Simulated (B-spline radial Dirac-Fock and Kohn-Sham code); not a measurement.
Compton profile of Am⁵⁹⁺

System: Am⁵⁹⁺, [Ar] 3d10 4s2 4p6.

Input of the calculation (task.json; shells as n, l, electrons):

```json
{"items": [{
  "Z": 95,
  "q": 59,
  "cfg": [[1, 0, 2], [2, 0, 2], [2, 1, 6], [3, 0, 2], [3, 1, 6], [3, 2, 10], [4, 0, 2], [4, 1, 6]],
  "A": 243,
  "rrms": 5.9048,
  "do": ["scatter"],
  "s": [0.0, 0.04, 0.06, 0.07, 0.09, 0.12, 0.15, 0.19, 0.24, 0.3, 0.39, 0.49, 0.62, 0.79, 1.01, 1.28, 1.63, 2.07, 2.64, 3.35, 4.26, 5.42, 6.9],
  "pz": [0, 0.1, 0.14, 0.19, 0.26, 0.37, 0.5, 0.7, 0.96, 1.3, 1.8, 2.5, 3.5, 4.9, 6.7, 9.3, 13.0, 18.0, 25.0, 34.0, 47.0],
  "hv_scatter": [1000, 8047.8, 10000, 17479.3, 30000, 50000, 200000, 500000]
}]}
```

Launch: `python xray_run.py task.json out`

Level of theory: the impulse approximation on configuration-average Dirac-Fock orbitals; a radial B-spline solver. pz is in atomic units of momentum; subshell profiles are per electron, for a selection of subshells; open shells are spread over both j values by their weights.

| pz | J total | J 1s1/2 | J 2p3/2 | J 3p3/2 | J 4p3/2 |
| --- | --- | --- | --- | --- | --- |
| 3.5 | 1.112 | 0.00703 | 0.0146 | 0.0349 | 0.0575 |
| 4.9 | 0.9903 | 0.00701 | 0.0146 | 0.0340 | 0.0467 |
| 6.7 | 0.8242 | 0.00698 | 0.0146 | 0.0317 | 0.0287 |
| 9.3 | 0.6418 | 0.00691 | 0.0144 | 0.0259 | 0.0109 |
| 13 | 0.4903 | 0.00677 | 0.0139 | 0.0154 | 0.00671 |
| 18 | 0.3269 | 0.00652 | 0.0126 | 0.00550 | 0.00464 |
| 25 | 0.1758 | 0.00607 | 0.00981 | 0.00178 | 0.000975 |
| 34 | 0.09006 | 0.00539 | 0.00616 | 0.00160 | 0.000501 |
| 47 | 0.04058 | 0.00434 | 0.00267 | 0.000957 | 0.000351 |

Q: What is the peak value J(0), and which subshell contributes most to it?

A: J(0) = 1.251. The 4p3/2 subshell gives the largest part, 20 %.

Mean momentum ⟨p⟩ by subshell (a.u.): 1s1/2 119, 2s1/2 42.2, 2p1/2 54.5, 2p3/2 43.0, 3s1/2 21.2, 3p1/2 25.2, 3p3/2 21.8, 3d3/2 26.0, 3d5/2 25.0, 4s1/2 13.0, 4p1/2 14.6, 4p3/2 13.3.
